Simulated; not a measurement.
The radon ion Rn4+, configuration [Hg] 6p2 (the NIST ground configuration). Method: scalar-relativistic Kohn-Sham, PBE, spin-polarised, spherical densities, finite nucleus; open shells are filled with parallel spins first (spin-orbit coupling, left out, can overturn this in heavy ions); Fermi nuclear charge, rms radius 5.6915 fm; computed with a radial shooting solver on a logarithmic mesh with Libxc functionals.

Local quantities along the radius. ELF = 1/(1 + alpha^2) is the electron localisation function; alpha = (tau - tau_W)/tau_unif compares the Pauli kinetic energy density with that of the uniform gas (summed over spins); r v_xc is r times the local exchange-correlation potential of spin up (hartree bohr); 4 pi r^2 rho is in e/bohr; s = |grad rho|/(2 (3 pi^2)^(1/3) rho^(4/3)) is the reduced gradient. tau is taken from the large components.

r (bohr)     ELF    alpha   r v_xc  4 pi r^2 rho       s
0.0007859  1.000  0.02041  -0.1419         11.12   1.042
0.001057   1.000  0.02234  -0.1591         16.86  0.8949
0.001421   0.999  0.02526  -0.1830         25.11  0.7853
0.00191    0.999  0.02977  -0.2143         36.58  0.7073
0.002568   0.999  0.03697  -0.2535         51.71  0.6563
0.003453   0.998  0.04909  -0.2998         70.25  0.6298
0.004642   0.995  0.07098  -0.3517         90.56  0.6263
0.006241   0.987   0.1141  -0.4054         109.0  0.6456
0.008391   0.959   0.2079  -0.4552         120.3  0.6856
0.01128    0.846   0.4270  -0.4943         120.4  0.7303
0.01517    0.556   0.8942  -0.5202         112.0  0.7169
0.02039    0.341    1.391  -0.5444         107.9  0.5405
0.02742    0.433    1.145  -0.6344         123.6  0.3181
0.03686    0.680   0.6863  -0.7854         153.7  0.2962
0.04956    0.728   0.6110  -0.8864         164.6  0.4080
0.06663    0.484    1.033  -0.8993         141.5  0.4715
0.08958    0.370    1.304  -0.9453         132.0  0.2720
0.1204     0.650   0.7338   -1.170         155.0  0.2369
0.1619     0.644   0.7429   -1.229         136.5  0.4313
0.2177     0.297    1.538   -1.115         93.21  0.3590
0.2927     0.584   0.8443   -1.380         104.6  0.1643
0.3935     0.699   0.6565   -1.490         94.66  0.3922
0.5291     0.376    1.288   -1.262         48.54  0.5638
0.7113     0.461    1.081   -1.256         31.90  0.3429
0.9564     0.664   0.7111   -1.299         23.98  0.4878
1.286      0.459    1.086   -1.128         11.90  0.7260
1.729      0.434    1.142   -1.036         5.228  0.8575
2.324      0.618   0.7868  -0.8924         2.011   1.358
3.125      0.410    1.199  -0.5854        0.4106   3.062
4.201      0.039    4.940  -0.4271       0.03110   9.499
5.648      0.000    55.68  -0.1415     0.0005838   46.14

On this mesh the ELF has minima near r = 0.020, 0.078, 0.22, 0.62, 1.5 bohr, which separate the shells, and maxima near 0.043 (0.74), 0.14 (0.71), 0.34 (0.71), 0.96 (0.66), 2.3 (0.62).

Time and hardware: the calculation behind this needed 0.32 s of wall time on one thread (processor not recorded).
